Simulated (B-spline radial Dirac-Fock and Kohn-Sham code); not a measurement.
**Magnetic form factor of the 4f shell of Pa⁴²⁺**

System: protactinium as Pa⁴²⁺, configuration [Kr] 4d10 4f3.

Level of theory: relativistic Hartree-Fock (Dirac-Fock) wave functions, averaged over the configuration; a radial B-spline solver. ⟨j_K⟩ is the integral of the 4f radial density with the spherical Bessel function j_K(4πsr), s = sin θ/λ.

Hund's rules give S = 3/2, L = 6, J = 9/2 for 4f3, so g = 0.727, and the dipole approximation is F = ⟨j0⟩ + C₂⟨j2⟩ with C₂ = (2 − g)/g = 1.750.

| s (Å⁻¹) | ⟨j0⟩ | ⟨j2⟩ | ⟨j4⟩ | ⟨j6⟩ | F (dipole) |
| --- | --- | --- | --- | --- | --- |
| 0 | 1.0000 | 0.0000 | 0.0000 | 0.0000 | 1.0000 |
| 0.07 | 0.9961 | 0.0016 | 0.0000 | 0.0000 | 0.9988 |
| 0.09 | 0.9936 | 0.0026 | 0.0000 | 0.0000 | 0.9981 |
| 0.11 | 0.9904 | 0.0038 | 0.0000 | 0.0000 | 0.9971 |
| 0.13 | 0.9866 | 0.0053 | 0.0000 | 0.0000 | 0.9960 |
| 0.16 | 0.9798 | 0.0081 | 0.0000 | 0.0000 | 0.9939 |
| 0.2 | 0.9686 | 0.0125 | 0.0001 | 0.0000 | 0.9904 |
| 0.24 | 0.9550 | 0.0178 | 0.0001 | 0.0000 | 0.9862 |
| 0.29 | 0.9350 | 0.0256 | 0.0003 | 0.0000 | 0.9799 |
| 0.35 | 0.9067 | 0.0366 | 0.0005 | 0.0000 | 0.9707 |
| 0.42 | 0.8683 | 0.0512 | 0.0011 | 0.0000 | 0.9579 |
| 0.51 | 0.8117 | 0.0722 | 0.0023 | 0.0000 | 0.9380 |
| 0.62 | 0.7339 | 0.0999 | 0.0047 | 0.0001 | 0.9087 |
| 0.76 | 0.6266 | 0.1356 | 0.0097 | 0.0004 | 0.8639 |
| 0.92 | 0.5008 | 0.1730 | 0.0182 | 0.0012 | 0.8036 |
| 1.12 | 0.3521 | 0.2087 | 0.0332 | 0.0032 | 0.7173 |
| 1.36 | 0.2019 | 0.2301 | 0.0553 | 0.0079 | 0.6046 |

Radial moments of the shell: ⟨r²⟩ = 0.1082, ⟨r⁴⟩ = 0.01859, ⟨r⁶⟩ = 0.004660 in powers of bohr.

Values without a named source are computed, but for edge energies of neutral atoms, which are taken from tables.
